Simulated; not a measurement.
The gradient vanishes at this geometry of MoO2 (point group D∞h).

```xyz
3

O      0.0000     0.0000    -1.7656
Mo     0.0000     0.0000     0.0000
O      0.0000     0.0000     1.7656
```
Charge 0, spin multiplicity 1.

Task: Minimum or saddle, according to PBE/def2-TZVP with def2 ECPs, restricted as run?

Result: Saddle of order 2, 317i, 317i cm⁻¹. Harmonic wavenumbers (cm⁻¹): 317i, 317i, 852, 916. The lowest imaginary mode moves mainly O1, O3. Stepping along it and relaxing lowers the energy by 44.8 kcal/mol: the network is kept, and the end is a bent chain O–Mo–O (that point against this one: Mo–O 1.68 against 1.77 Å; sorted bond angles differing by up to 76°), and the point group is then C2v (minimum). Spin–orbit coupling is left out, which matters for heavy atoms. The multiplicity was held at 1; other spin states were not compared, and one may lie lower.
